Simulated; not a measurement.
Isolated molecules relaxed with PBE0-D4/def2-TZVP; ΔE leaves out vibrations. CBS: MP2 limit from def2 TZ/QZ plus the TZ coupled-cluster correction, frozen cores. This one scheme is used for every species. Functionals use def2-TZVPP. B3LYP here is the variant with VWN-RPA as its local correlation; programs differ in this. One conformer a species, not always the lowest.

Consider the ligand exchange at the Si–C bond: `C#C[SiH2]CN` + NH₃ → `C#C[SiH2]N` + CH₃NH₂.

```
             level  ΔE (kcal/mol)  difference from CCSD(T)/CBS
            PBE-D4          -12.0                          1.6
         r2SCAN-D4          -13.8                         -0.2
           PBE0-D4          -12.8                          0.8
          B3LYP-D4          -14.0                         -0.4
           ωB97X-V          -13.8                         -0.2
           ωB97M-V          -13.7                         -0.1
            B2PLYP          -15.0                         -1.4
               PBE          -12.9                          0.7
            r2SCAN          -14.1                         -0.5
              PBE0          -13.7                         -0.1
             B3LYP          -15.4                         -1.8
     HF/def2-TZVPP          -18.0                         -4.4
    MP2/def2-TZVPP          -14.0                         -0.4
SCS-MP2/def2-TZVPP          -14.8                         -1.2
   CCSD/def2-TZVPP          -14.4                         -0.8
CCSD(T)/def2-TZVPP          -13.8                         -0.2
     HF/def2-QZVPP          -18.1                         -4.5
    MP2/def2-QZVPP          -14.0                         -0.4
SCS-MP2/def2-QZVPP          -14.8                         -1.2
      HF/CBS(def2)          -18.1                         -4.5
     MP2/CBS(def2)          -13.9                         -0.3
    CCSD/CBS(def2)          -14.2                         -0.6
       CCSD(T)/CBS          -13.6                            0
```

Largest T1 diagnostic among the species: 0.012.

From PBE to PBE0 (25 % exact exchange), in def2-TZVPP and without D4, ΔE moves by −0.8 kcal/mol. In def2-TZVPP, CCSD(T) changes the Hartree–Fock value by +4.2 kcal/mol (the triples alone add +0.6 kcal/mol) and MP2 changes it by +4.0 kcal/mol. The D4 term adds +1.4 kcal/mol with B3LYP and +0.8 kcal/mol with PBE0; it sums over pairs of atoms, weighted by their polarisabilities, and B3LYP, whose exchange is more repulsive, gets the larger term.

CCSD(T)/CBS has its own doubt, a few kJ/mol and more with outer-core shells, so smaller differences from it don't rank the levels.

Wall-clock times of runs on species here (4 to 12 atoms): PBE-D4/def2-TZVPP single point (4 runs), 1.1 to 3.7 s each on 2 to 4 threads; B3LYP-D4/def2-TZVPP single point (4 runs), 0.83 to 7 s each on 2 to 4 threads; B97M-V/def2-TZVPP single point (3 runs), 1.2 to 9.5 s each on 2 threads; PBE0-D4/def2-TZVP relaxation (4 runs), 2.4 to 31 s each on 2 to 4 threads; MP2/def2-QZVPP single point (3 runs), 4.9 to 26 s each on 2 to 4 threads; CCSD(T)/def2-TZVPP single point (4 runs), 1.6 to 61 s each on 2 to 4 threads. They ran on various AMD EPYC and Intel Xeon processors (where recorded). Some hosts were shared with other jobs. The program was a development build.
